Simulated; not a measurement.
`C[NH][Ga]([CH3])[CH3]` + H₂ → `C[NH][GaH][CH3]` + CH₄ at 500 K and 1 bar (hydrogenolysis of a Ga–C bond).

Calculated with an electronic-structure code (gas phase, PBE0-D4/def2-TZVP geometries, no zero-point term in ΔE). CBS: MP2 limit from def2 TZ/QZ plus the TZ coupled-cluster correction, frozen cores. This one scheme is used for every species. For Ga outer-core shells are correlated without core-valence functions, which leaves a few kJ/mol of doubt a bond. Scalar relativity is left out up to krypton. Each species was taken in one conformer, which may not be the lowest.

| species | CCSD(T)/CBS energy (Eh) | H − E (kJ/mol) | S (J/(mol·K)) |
| --- | --- | --- | --- |
| `C[NH][Ga]([CH3])[CH3]` | -2098.84965 | 389.7 | 489.6 |
| H₂ | -1.17544 | 41.0 | 145.5 |
| `C[NH][GaH][CH3]` | -2059.57505 | 301.8 | 426.9 |
| CH₄ | -40.46206 | 135.6 | 206.8 |

H − E and S are ideal-gas, rigid-rotor, harmonic terms from PBE0-D4/def2-TZVP, for one conformer and one mirror image of each species. For small species the MP2-based limit differs from directly extrapolated CCSD(T) by up to some mEh (0.8 for H₂); such offsets cancel only in part. 1 Eh = 2625.50 kJ/mol, R = 8.31446 J/(mol·K).

By hand: ΔE, ΔH, ΔS and ΔG.

ΔE = (-2059.57505) + (-40.46206) − (-2098.84965) − (-1.17544) = -0.01202 Eh = -31.6 kJ/mol. Δ(H − E) = 301.8 + 135.6 − 389.7 − 41.0 = 6.7, so ΔH = -24.9 kJ/mol. ΔS = 426.9 + 206.8 − 489.6 − 145.5 = -1.4 J/(mol·K). ΔG = -24.9 − 500 × (-1.4)/1000 = -24.2 kJ/mol.

By hand: the equilibrium constant, and the temperature at which ΔG would vanish if ΔH and ΔS stayed fixed.

log₁₀ K = −ΔG/(RT ln 10) = 2.5. ΔG = 0 at ΔH/ΔS = 17786 K, far beyond where these terms or the molecules hold.

The number of gas molecules stays the same, so ΔS is small and ΔH decides. A doubt of 5 kJ/mol in ΔE shifts log₁₀ K by 0.5 here. Other conformers and mirror images would add mixing entropy, several J/(mol·K) or more a flexible species. Modes under 60 cm⁻¹, often nearly free rotors, make the harmonic entropy too high. These are equilibria of isolated gas molecules and say nothing of rates. Largest T1 diagnostic: 0.013 (customary marks: 0.02 for closed shells, 0.045 for open ones).

Wall times of runs on species here (2 to 15 atoms): PBE0-D4/def2-TZVP relaxation (4 runs), 0.15 to 76 s each on 2 to 4 threads, plus one NVIDIA H100 GPU for one of the runs; PBE0-D4/def2-TZVP vibrational analysis (4 runs), 0.15 s to 2.4 min each on 2 to 4 threads, plus one NVIDIA H100 GPU for one of the runs. They ran on AMD EPYC 7B13 or AMD EPYC 7R13 (where recorded). Some hosts and some GPUs were shared, so the times are rough. The program was a development build.
